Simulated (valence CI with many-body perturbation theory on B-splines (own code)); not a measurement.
## Questions on Fr LV

Computed by configuration interaction combined with many-body perturbation theory (CI+MBPT): five valence electrons over a frozen Dirac-Fock core [Ar] 3d10, radial functions for each j: 9 s, 9 p, 8 d, 6 f, 3 g, 1 h, with the one-electron correlation potential Σ1 (screened to all orders), the two-electron term Σ2, the three-electron term Σ3, Breit, model QED; selected single and double excitations, second order for the rest (own B-spline code, finite nucleus).

The last digits are not significant, and no measured levels were compared; by estimate large intervals hold to a few tenths of a per cent, small ones and those within an open d or f shell to about a per cent. Among the levels kept, up to 340 cm⁻¹ of a level comes from second order outside the variational space, and about a tenth of that is noise between levels of different J, which matters for small intervals.

Levels are named by their leading jj configuration (3d3/2^4 stands for four electrons in 3d with j = 3/2), which in mixed levels can hold well under half, so a name can repeat and another be missing.

Rates and lifetimes use the calculated energies. Strong lines usually hold to 10 to 20 %, long lifetimes can be off by a factor of two.

Question: What is the ground level?

Answer: (4s^2 4p1/2^2 4p3/2) J=3/2, composition 48 % 4s2.4p3 2P° + 27 % 4s2.4p3 2D° + 24 % 4s2.4p3 4S°, g = 1.344.

Question: What is the ionisation energy?

Answer: 3259.4 eV; NIST lists 3257 ± 5 eV (theoretical).

Question: What are the static dipole polarisabilities of the lowest levels?

Answer: (4s^2 4p1/2^2 4p3/2) J=3/2 0.0140 (tensor 0.00081) bohr³, of which the core gives 0.000922.

Question: Among levels below 48.529 Ry, which E1 lines absorb most strongly from the ground level?

Answer: to (4s^2 4p1/2 4p3/2 4d3/2) J=5/2 at 2.780 nm, f = 0.781; to (4s^2 4p1/2 4p3/2 4d3/2) J=3/2 at 2.766 nm, f = 0.697; to (4s 4p1/2^2 4p3/2^2) J=3/2 at 3.302 nm, f = 0.298.

Question: How well does LS coupling describe the low levels?

Answer: Among the lowest 20 levels the leading LS term, summed over configurations, holds 55 % on average. For single configurations the figures are 54 % in LS and 97 % in jj coupling. Terms mix most in the J = 5/2 level at 18.944 Ry, where the leading one holds 34 %.

Question: Where does the other parity begin?

Answer: At (4s^2 4p1/2^2 4d3/2) J=3/2, 14.799 Ry.

Question: Name the longest-lived excited levels whose lifetime is computed, and their main decay.

Answer: (4s^2 4p1/2 4p3/2 4d5/2) J=9/2 at 34.944 Ry lives 238 ns, mostly by E2 to (4s^2 4p1/2^2 4d5/2) J=5/2; (4s^2 4p1/2 4p3/2^2) J=5/2 at 16.684 Ry lives 38.9 ns, mostly by M1 to (4s^2 4p1/2^2 4p3/2) J=3/2; (4s^2 4p1/2 4p3/2^2) J=1/2 at 17.325 Ry lives 15.7 ns, mostly by M1 to (4s^2 4p1/2^2 4p3/2) J=3/2.

Cost: the run behind this took 3.9 min of wall time on one thread of Arm Neoverse V1. The host was shared with other jobs.
